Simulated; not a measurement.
Reactions of `BC(=C)Br`.

Computed with an electronic-structure code on PBE0-D4/def2-TZVP structures; ΔE is electronic, products minus reactants. CCSD(T)/CBS is the MP2 limit (def2-TZVPP, def2-QZVPP) plus CCSD(T) − MP2 in def2-TZVPP, frozen cores. This one scheme is used for every species. Functionals use def2-TZVPP. Elements past krypton have def2 core potentials. For Br, Se, Sn outer-core shells are correlated without core-valence functions, which leaves a few kJ/mol of doubt a bond. Scalar relativity is left out up to krypton. One conformer a species, not always the lowest.

```tsv
reaction	MP2/CBS(def2) (kJ/mol)	PBE-D4 (kJ/mol)	ωB97X-V (kJ/mol)
`BC(=C)Br` + `SBS` → `BSBS` + `C=CBr`	-51	-51	-49
`BC(=C)Br` + `N[SiH3]` → `C=C(Br)N[SiH3]` + BH₃	67	66	64
`BC(=C)Br` + `[NH2][AlH][OH]` → `B[O][AlH][NH2]` + `C=CBr`	-110	-111	-117
`BC(=C)Br` + `C[SeH]` → `B[Se]C` + `C=CBr`	-75	-77	-68
`BC(=C)Br` + HCl → `BC(=C)Cl` + HBr	9	4	3
`BC(=C)Br` + `[CH3][SnH2][Cl]` → `B[CH2][SnH2][Cl]` + `C=CBr`	-1	-3	2
`BC(=C)Br` + `C[SiH3]` → `BC(=C)C[SiH3]` + HBr	-8	-6	-8
`BC(=C)Br` + `CN[SiH2]N` → `BN(C)[SiH2]N` + `C=CBr`	-114	-117	-114
`BC(=C)Br` + `CNBN` → `BNBNC` + `C=CBr`	-90	-92	-91
```

(1) Give the CCSD(T)/CBS values in the same order. (Best estimate.)

Largest T1 diagnostic: 0.015, for `BSBS`.

## Answers

(1) Computed: -50, 71, -113, -73, 7, -1, -9, -114, -93 kJ/mol.

Wall times of runs on species here (2 to 14 atoms): PBE0-D4/def2-TZVPP single point (22 runs), 0.2 to 4.9 s each; PBE0-D4/def2-TZVP vibrational analysis (19 runs), 1.5 s to 3.3 min each. They ran on 2 to 4 threads of various AMD EPYC, Arm Neoverse and Intel Xeon processors (where recorded). Some hosts were shared with other jobs. The program was a development build.
